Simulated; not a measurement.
P II, 14 electrons, occupied as [He] 2s2 2p5 3s2 3p2 3d1 (not the ground configuration).

All-electron calculation, scalar-relativistic Kohn-Sham, PBE, spin-polarised, spherical densities, point nucleus; open shells are filled with parallel spins first. Program: a radial shooting solver on a logarithmic mesh with Libxc functionals.

Energy parts (eV):
| part | energy |
|---|---|
| total | -9154.036 |
| kinetic | 9184.656 |
| electron-nucleus | -21491.120 |
| Hartree | 3746.726 |
| exchange-correlation | -594.297 |

Orbitals (lengths in bohr, moments of r in powers of bohr; r(90%) holds 90 % of the orbital's charge):
orbital  occ.  eigenvalue (eV)    <r^2>  r(90%)
1s up       1        -2132.493  0.01444   0.185
1s down     1        -2130.363  0.01441   0.185
2s up       1        -209.5813   0.3040   0.791
2s down     1        -205.7336   0.3063   0.794
2p up       3        -161.9058   0.2689   0.771
2p down     2        -157.5354   0.2725   0.777
3s up       1         -29.5350    3.191    2.49
3s down     1         -26.1666    3.269    2.53
3p up       2         -19.4434    4.083    2.86
3p down     0         -16.2067    4.341    2.97
3d up       1          -6.3301    9.521    4.61
4s up       0          -6.2281    24.90    6.85
4p up       0          -4.3165    36.53    8.30

The highest occupied level is 3d up at -6.330 eV. The configuration is held as typed, so some empty levels lie below it. Spin moment in Bohr magnetons: 4. The density falls to 0.001 e/bohr^3 at r = 4.00 bohr.

The run behind this needed 0.12 s of wall time on one thread (processor not recorded).
